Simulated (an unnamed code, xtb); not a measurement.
# C2H8AlB: which of two structures lies lower

Structure X is a singlet given by its coordinates and structure Y is `B[CH2][AlH][CH3]`, a singlet. Both are isolated molecules in the gas phase, relaxed with B3LYP/6-31G*; the shapes shown needn't be the lowest conformers.

X (Å):

```yaml
atoms:
  - { symbol: C, position_ang: [-1.2998, 0.9943, -0.4330] }
  - { symbol: C, position_ang: [-2.2985, 1.7316, 0.5022] }
  - { symbol: Al, position_ang: [-2.2745, 1.1803, 2.5706] }
  - { symbol: B, position_ang: [-1.7163, 0.1129, 0.7627] }
  - { symbol: H, position_ang: [-0.3212, 1.4663, -0.4703] }
  - { symbol: H, position_ang: [-1.6899, 0.7522, -1.4184] }
  - { symbol: H, position_ang: [-0.9634, 0.0456, 1.7515] }
  - { symbol: H, position_ang: [-2.5692, -0.7202, 0.7062] }
  - { symbol: H, position_ang: [-3.3125, 1.8321, 0.1191] }
  - { symbol: H, position_ang: [-1.8817, 2.6927, 0.8200] }
  - { symbol: H, position_ang: [-3.5319, 0.5149, 3.2636] }
  - { symbol: H, position_ang: [-1.2773, 2.1429, 3.3409] }
```

Close contacts (Å): C1–C2 1.55, C1–B4 1.54, C2–Al3 2.14, C2–B4 1.74, Al3–B4 2.17, C1–H5 1.09, C1–H6 1.09, C2–H9 1.09, C2–H10 1.09, Al3–H7 1.92, Al3–H11 1.58, Al3–H12 1.59, B4–H7 1.24, B4–H8 1.19.

Y (Å):

```xyz
12

C    -0.0309    3.1264   -0.1224
C    -0.5754   -0.1020    1.0121
Al   -1.1902    1.7441    0.7499
B    -0.3854    3.0562   -1.5994
H     0.1869    2.2987   -2.3352
H    -1.3041    3.6880   -2.0450
H    -0.3278    4.0458    0.3981
H     0.9854    2.8083    0.1423
H    -2.6036    2.2159    1.3130
H    -1.3061   -0.8162    0.6077
H    -0.4821   -0.3358    2.0820
H     0.3914   -0.3122    0.5412
```

Estimate which is lower in electronic energy at CCSD(T)/def2-SVP + ΔMP2/def2-TZVPP, and by roughly how much.

The CCSD(T)/def2-SVP + ΔMP2/def2-TZVPP calculation puts structure Y lower, by 6.7 kcal/mol.

Level by level:

```tsv
level	geometry	E(Y) − E(X) (kcal/mol)	departure from the last row (kcal/mol)	job, with rough time for the two
B3LYP/6-31G*	B3LYP/6-31G*	−9.9	−3.2	optimisation, 2.8 min
HF/def2-SVP	B3LYP/6-31G*	−16.5	−9.8	part of the CCSD(T) run
MP2/def2-SVP	B3LYP/6-31G*	−3.7	+3.0	part of the CCSD(T) run
CCSD(T)/def2-SVP	B3LYP/6-31G*	−4.6	+2.1	single point
CCSD(T)/def2-SVP + ΔMP2/def2-TZVPP	B3LYP/6-31G*	−6.7		single point, 55 s
```

The levels shown agree on the order. The largest departure from CCSD(T)/def2-SVP + ΔMP2/def2-TZVPP is that of HF/def2-SVP, 9.8 kcal/mol. Levels run at GFN2-xTB geometries aren't shown. The last row adds to CCSD(T) the change of the MP2 difference between the two basis sets, here −2.1 kcal/mol.

With harmonic frequencies from B3LYP/6-31G* (ideal gas, rigid rotor, one conformer each, 298.15 K, 1 atm): on the last row, ΔE + ΔZPE = −7.7 kcal/mol. A mode under 50 cm⁻¹ makes harmonic enthalpies and free energies unreliable, so none is given.

The correlated steps freeze 8 core orbitals. Run with the unnamed code; the last row on 1 thread of Intel(R) Xeon(R) 6975P-C (Granite Rapids) on a shared host.
